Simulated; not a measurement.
Species: Bh. Configuration: [Rn] 5f14 6d4 7s2 7d1 (not the ground configuration).

Method: Dirac Kohn-Sham, PBE, spin-unpolarised, spherical densities, point nucleus; open shells fill j = l - 1/2 first; computed with a radial shooting solver on a logarithmic mesh with Libxc functionals.

Energy parts (hartree):
| part | energy |
|---|---|
| total | -41885.1951 |
| kinetic | 57886.7815 |
| electron-nucleus | -114259.6979 |
| Hartree | 15129.9233 |
| exchange-correlation | -642.2021 |

Orbitals (lengths in bohr, moments of r in powers of bohr):
\begin{tabular}{lrrr}
orbital & occ. & eigenvalue (hartree) & <1/r> \\ \hline
1s1/2 & 2 & -6253.696 & 169.7 \\
2s1/2 & 2 & -1243.008 & 44.62 \\
2p1/2 & 2 & -1202.536 & 44.30 \\
2p3/2 & 4 & -893.0877 & 27.21 \\
3s1/2 & 2 & -328.4377 & 15.74 \\
3p1/2 & 2 & -310.4077 & 15.57 \\
3p3/2 & 4 & -236.3354 & 11.02 \\
3d3/2 & 4 & -210.2841 & 10.92 \\
3d5/2 & 6 & -196.9758 & 10.19 \\
4s1/2 & 2 & -91.24998 & 6.704 \\
4p1/2 & 2 & -82.85798 & 6.564 \\
4p3/2 & 4 & -62.15016 & 5.014 \\
4d3/2 & 4 & -49.66213 & 4.845 \\
4d5/2 & 6 & -46.17750 & 4.584 \\
4f5/2 & 6 & -29.74366 & 4.362 \\
4f7/2 & 8 & -28.73927 & 4.264 \\
5s1/2 & 2 & -22.51702 & 3.070 \\
5p1/2 & 2 & -18.93628 & 2.946 \\
5p3/2 & 4 & -13.24655 & 2.345 \\
5d3/2 & 4 & -8.19587 & 2.133 \\
5d5/2 & 6 & -7.37583 & 2.026 \\
5f5/2 & 6 & -1.59321 & 1.595 \\
5f7/2 & 8 & -1.44335 & 1.550 \\
6s1/2 & 2 & -3.78643 & 1.314 \\
6p1/2 & 2 & -2.61708 & 1.189 \\
6p3/2 & 4 & -1.59626 & 0.9287 \\
6d3/2 & 4 & -0.38882 & 0.6448 \\
6d5/2 & 0 & -0.32288 & 0.5962 \\
7s1/2 & 2 & -0.43291 & 0.4678 \\
7d3/2 & 1 & -0.02649 & 0.1139 \\
7d5/2 & 0 & -0.02538 & 0.1102 \\
\end{tabular}

The highest occupied level is 7d3/2 at -0.721 eV. The configuration is held as typed, so some empty levels lie below it. The density falls to 0.001 e/bohr^3 at r = 4.43 bohr.

The run behind this took 0.35 s of wall time on one thread (processor not recorded).
